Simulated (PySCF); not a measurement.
**Calculated NMR data**

Non-relativistic Hamiltonian, one averaged value for each set of equivalent atoms, in vacuum, one conformer. GFN2-xTB structure; PBE0/pcSseg-1 with gauge-including orbitals; PySCF.

Referencing at the same level of theory: TMS for 1H and 13C. Splittings of carbon signals by F and P are missing where no couplings were computed. Where no couplings were computed, multiplicities follow the n + 1 count of equivalent neighbours, and m marks all less simple cases (inequivalent or close neighbours, rings, F or P nearby). Acid and N–H amide carbonyl carbons lie up to 10 ppm further downfield in solution (hydrogen bonding). Shifts are as computed. Against solution values, carbons near 30 ppm lie about +3 ppm off and those near 130 ppm about +5 ppm. Of 1309 compounds with measured shifts, 239 miss one by over three times the rms of a fit or turn the order of signals round; such compounds aren't used in these exercises. OH and NH positions are gas-phase values without hydrogen bonding to other molecules.

**1.** SMILES C[C@@H](O[SiH3])[C@H](F)C(=O)O, C4H9FO3Si. 1H NMR (400 MHz, computed): δ 6.45 (br s, 1H), 5.26 (m, 1H), 4.83 (s, 3H), 4.67 (m, 1H), 1.62 (d, 3H). 13C{1H} NMR (computed): δ 174.5 (C), 91.3 (CH), 73.4 (CH), 14.7 (CH3).

**2.** SMILES N[Si@@]1(O[SiH3])CCOC(=O)C1, C4H11NO3Si2. 1H NMR (400 MHz, computed): δ 5.17 (s, 3H), 4.57 (m, 1H), 4.02 (m, 1H), 2.32 (m, 1H), 2.01 (m, 1H), 1.19 (m, 1H), 0.74 (m, 1H), 0.68 (br s, 2H). 13C{1H} NMR (computed): δ 174.9, 66.0, 30.7, 20.6.

Of two timed runs behind this (PBE0/pcSseg-1 NMR shielding; inputs of 18 to 21 atoms), the shorter needed 47 s of wall time and the longer 55 s, on one thread of Arm Neoverse V1 or Arm Neoverse V2. The hosts were shared with other jobs, which can slow a run.
